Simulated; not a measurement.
All-electron atom: the hassium ion Hs+ in [Rn] 5f14 6d5 7s2.

Method: Dirac Kohn-Sham, Slater X-alpha with alpha = 0.879, spin-unpolarised, spherical densities, finite nucleus; open shells fill j = l - 1/2 first; Fermi nuclear charge, rms radius 5.97 fm (estimated from 0.836 A^(1/3) + 0.57 fm); computed with a radial shooting solver on a logarithmic mesh with Libxc functionals.

Energy parts (eV):
| part | energy |
|---|---|
| total | -1170812.97 |
| kinetic | 1607271.16 |
| electron-nucleus | -3178881.25 |
| Hartree | 423143.00 |
| exchange | -22345.88 |

Orbitals (lengths in bohr, moments of r in powers of bohr; r(max) is where P^2 peaks; r(90%) holds 90 % of the orbital's charge):
| orbital | occ. | eigenvalue (eV) | r(max) | <r^2> | r(90%) | small-component weight |
|---|---|---|---|---|---|---|
| 1s1/2 | 2 | -173827.9 | 0.005808 | 0.0001599 | 0.0199 | 1.88e-01 |
| 2s1/2 | 2 | -34768.96 | 0.03711 | 0.002283 | 0.0694 | 4.60e-02 |
| 2p1/2 | 2 | -33850.75 | 0.02475 | 0.001491 | 0.0588 | 4.65e-02 |
| 2p3/2 | 4 | -24972.75 | 0.03606 | 0.002638 | 0.0757 | 3.61e-02 |
| 3s1/2 | 2 | -9240.440 | 0.1062 | 0.01497 | 0.169 | 1.61e-02 |
| 3p1/2 | 2 | -8789.519 | 0.09686 | 0.01312 | 0.161 | 1.62e-02 |
| 3p3/2 | 4 | -6657.885 | 0.1188 | 0.01908 | 0.192 | 1.31e-02 |
| 3d3/2 | 4 | -5940.936 | 0.09005 | 0.01400 | 0.170 | 1.30e-02 |
| 3d5/2 | 6 | -5559.087 | 0.09555 | 0.01553 | 0.178 | 1.23e-02 |
| 4s1/2 | 2 | -2593.468 | 0.2350 | 0.06743 | 0.350 | 6.23e-03 |
| 4p1/2 | 2 | -2374.167 | 0.2292 | 0.06560 | 0.348 | 6.15e-03 |
| 4p3/2 | 4 | -1774.090 | 0.2698 | 0.08991 | 0.405 | 4.95e-03 |
| 4d3/2 | 4 | -1428.385 | 0.2557 | 0.08580 | 0.403 | 4.73e-03 |
| 4d5/2 | 6 | -1327.405 | 0.2664 | 0.09286 | 0.419 | 4.47e-03 |
| 4f5/2 | 6 | -871.6869 | 0.2186 | 0.08048 | 0.402 | 4.13e-03 |
| 4f7/2 | 8 | -842.2915 | 0.2232 | 0.08361 | 0.410 | 4.02e-03 |
| 5s1/2 | 2 | -653.3276 | 0.4701 | 0.2644 | 0.684 | 2.31e-03 |
| 5p1/2 | 2 | -556.9654 | 0.4754 | 0.2759 | 0.703 | 2.20e-03 |
| 5p3/2 | 4 | -389.6509 | 0.5532 | 0.3769 | 0.821 | 1.72e-03 |
| 5d3/2 | 4 | -248.1065 | 0.5750 | 0.4332 | 0.892 | 1.48e-03 |
| 5d5/2 | 6 | -223.8362 | 0.5978 | 0.4708 | 0.931 | 1.38e-03 |
| 5f5/2 | 6 | -59.7297 | 0.6576 | 0.7137 | 1.19 | 9.39e-04 |
| 5f7/2 | 8 | -55.0510 | 0.6711 | 0.7514 | 1.22 | 8.99e-04 |
| 6s1/2 | 2 | -117.3694 | 0.9495 | 1.159 | 1.44 | 6.37e-04 |
| 6p1/2 | 2 | -84.5680 | 1.004 | 1.355 | 1.57 | 5.46e-04 |
| 6p3/2 | 4 | -52.9355 | 1.204 | 2.022 | 1.93 | 3.68e-04 |
| 6d3/2 | 4 | -16.9494 | 1.495 | 3.861 | 2.76 | 1.93e-04 |
| 6d5/2 | 1 | -14.6446 | 1.587 | 4.441 | 2.97 | 1.67e-04 |
| 7s1/2 | 2 | -16.5658 | 2.247 | 7.276 | 3.67 | 9.97e-05 |

The highest occupied level is 6d5/2 at -14.645 eV. The electron density at the nucleus is 2.459e+07 e/bohr^3.

The calculation behind this took 0.15 s of wall time on one thread (processor not recorded).
